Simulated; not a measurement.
C$_{2}$H$_{7}$AlO, charge -1, doublet, geometry from GFN2-xTB (such geometries of metal compounds can be far from the true shape) (a state made from the parent by changing its charge; the spin is typed, not shown lowest) (a gas-phase anion, which may not be bound at this level). Base run: B3LYP/def2-SV(P).

Geometry (Å):
```xyz
11

Al    -0.0595     0.0148    -0.0399
C     -1.4844    -1.6208     0.2003
H     -1.0707    -2.5867    -0.1279
H     -2.4208    -1.4924    -0.3641
H     -1.7875    -1.7599     1.2494
C      0.2309     1.9328    -1.0400
H      1.1090     1.9288    -1.7039
H      0.3922     2.7556    -0.3266
H     -0.6152     2.2481    -1.6696
O      1.3237    -0.3295     0.8867
H      2.0979    -0.5222     1.4053
```
Charge -1, spin multiplicity 2.
Orbitals are unrestricted.
All else is at the program's defaults.
Base energy -397.86725 Eh.

Variants of this job, named by their change:

```csv
change,ΔE vs base (kcal/mol)
base,0.000
"final_grid = 6, 12, 29",-0.003
forces = on,0.000
fitting.mean_field = cc-pVTZ-JKFIT,-0.028
"final_grid = 4, 8, 17",0.096
"point_charge = charge:-1.0 position_ang:4.8028, -0.8052, 2.7234",45.61
nuclear_model = gaussian,0.085
"final_grid = 14, 28, 59",0.001
accuracy = high,0.005
lower_state_search = full,0.000
"final_grid = 10, 20, 41",0.001
```

A gas-phase anion may not be bound at this level; its values then depend on the basis.
